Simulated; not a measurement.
Isolated molecules relaxed with PBE0-D4/def2-TZVP; ΔE leaves out vibrations. CCSD(T)/CBS adds triple-zeta CCSD(T) − MP2 to the extrapolated MP2 energy (def2 sets, frozen cores). This one scheme is used for every species. DFT in def2-TZVPP. B3LYP here is the variant with VWN-RPA as its local correlation; programs differ in this. Each species was taken in one conformer, which may not be the lowest.

Reaction (silylene formation by 1,1-elimination): `CO[SiH](N)N` → NH₃ + `CO[Si]N`

`CO[SiH](N)N`:

Z-matrix (Å, degrees):
```
C
O 1 1.406
H 1 1.092 2 108.4
H 1 1.096 2 111.9 3 119.7
H 1 1.096 2 111.3 3 -119.0
Si 2 1.643 1 123.9 3 -174.7
N 6 1.706 2 118.3 1 -56.6
N 6 1.712 2 106.8 1 61.2
H 6 1.482 2 102.4 1 -173.5
H 7 1.006 6 121.4 2 -79.6
H 7 1.006 6 121.9 2 74.5
H 8 1.007 6 120.0 2 42.8
H 8 1.007 6 119.9 2 -172.4
```

NH₃:

Cartesian coordinates in Å:
```
N 0.226 -0.116 -0.122
H 0.024 -0.542 0.774
H 0.353 0.875 0.042
H -0.603 -0.218 -0.694
```

`CO[Si]N`:

Cartesian coordinates in Å:
```
C -1.428 -0.632 -0.699
O -0.129 -0.239 -0.323
Si 0.173 0.716 1.000
N 1.870 0.777 0.843
H -1.642 -0.273 -1.709
H -2.192 -0.234 -0.020
H -1.496 -1.723 -0.695
H 2.449 1.287 1.490
H 2.395 0.320 0.113
```

(1) Is it downhill or uphill in electronic energy at CCSD(T)/CBS, and by how much? (An estimate is asked.)

(2) What do these levels give: r2SCAN-D4, PBE0-D4, ωB97X-V, B2PLYP, B3LYP, HF/def2-TZVPP, SCS-MP2/def2-TZVPP, CCSD/def2-TZVPP, HF/def2-QZVPP, SCS-MP2/def2-QZVPP, MP2/CBS(def2), CCSD/CBS(def2)? (Best estimate.)

Largest T1 diagnostic among the species: 0.013.

Answers

(1) Computed: Uphill: ΔE = +196.4 kJ/mol.

(2) Computed: r2SCAN-D4 204.9, PBE0-D4 198.0, ωB97X-V 203.8, B2PLYP 187.0, B3LYP 173.5, HF/def2-TZVPP 201.1, SCS-MP2/def2-TZVPP 198.3, CCSD/def2-TZVPP 193.8, HF/def2-QZVPP 201.2, SCS-MP2/def2-QZVPP 201.4, MP2/CBS(def2) 209.7, CCSD/CBS(def2) 198.1 kJ/mol.

From PBE to PBE0 (25 % exact exchange), in def2-TZVPP and without D4, ΔE moves by +20.6 kJ/mol. The D4 term adds +13.9 kJ/mol with B3LYP and +7.7 kJ/mol with PBE0; it sums over pairs of atoms, weighted by their polarisabilities, and B3LYP, whose exchange is more repulsive, gets the larger term.

Wall-clock times of runs on species here (4 to 13 atoms): PBE0-D4/def2-TZVPP single point (3 runs), 0.46 to 15 s each on 2 to 4 threads, plus one NVIDIA H100 GPU for one of the runs; wB97X-V/def2-TZVPP single point (3 runs), 1.9 to 15 s each on 2 to 4 threads, plus one NVIDIA H100 GPU for one of the runs; MP2/def2-QZVPP single point (2 runs), 8 to 20 s each on 2 to 4 threads, plus one NVIDIA H100 GPU for one of the runs; PBE0-D4/def2-TZVP vibrational analysis (2 runs), 7.5 to 50 s each on 2 to 4 threads. They ran on AMD EPYC 7R13 or Arm Neoverse V2. The hosts and some GPUs were shared, and the program was a development build.
